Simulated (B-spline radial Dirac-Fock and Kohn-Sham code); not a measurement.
Level of theory: Dirac-Fock orbitals of the configuration average with a finite nucleus; a radial B-spline solver.

Q: This computed X-ray form factor belongs to an atom or ion in its tabulated ground configuration. Which?

```csv
sin θ/λ (Å⁻¹),f₀
0.14,22.264
0.2,20.704
0.35,16.160
0.6,10.328
0.73,8.611
1.05,6.522
1.26,5.744
1.51,4.909
1.81,3.962
```

A: Co³⁺, with 24 electrons in [Ar] 3d6. f₀ tends to the number of electrons as s goes to zero, which the first rows give only roughly, and the rate of fall reflects the nuclear charge, 27.

Q: This computed X-ray form factor belongs to an atom or ion in its tabulated ground configuration. Which?

```csv
sin θ/λ (Å⁻¹),f₀
0.05,83.550
0.9,40.454
1.1,34.694
1.4,28.012
1.8,21.398
2,18.970
2.5,15.058
3,12.888
3.5,11.183
```

A: Cm¹²⁺, with 84 electrons in [Xe] 4f14 5d10 5f2 6s2 6p2. f₀ tends to the number of electrons as s goes to zero, which the first rows give only roughly, and the rate of fall reflects the nuclear charge, 96.

Q: This computed X-ray form factor belongs to an atom or ion in its tabulated ground configuration. Which?

```
sin θ/λ (Å⁻¹)      f₀
         0.15  46.568
         0.19  46.310
         0.28  45.520
         0.52  42.193
         0.64  40.022
         0.95  33.688
         1.17  29.230
         3.24  11.719
         4.88   6.626
```

A: U⁴⁵⁺, with 47 electrons in [Kr] 4d10 4f1. f₀ tends to the number of electrons as s goes to zero, which the first rows give only roughly, and the rate of fall reflects the nuclear charge, 92.

Q: This computed X-ray form factor belongs to an atom or ion in its tabulated ground configuration. Which?

| sin θ/λ (Å⁻¹) | f₀ |
| --- | --- |
| 0.09 | 49.722 |
| 0.11 | 49.585 |
| 0.23 | 48.225 |
| 0.29 | 47.224 |
| 0.37 | 45.605 |
| 0.6 | 39.676 |
| 0.97 | 29.347 |
| 2.53 | 12.394 |
| 5.18 | 4.913 |

A: Hg³⁰⁺, with 50 electrons in [Kr] 4d10 4f4. f₀ tends to the number of electrons as s goes to zero, which the first rows give only roughly, and the rate of fall reflects the nuclear charge, 80.
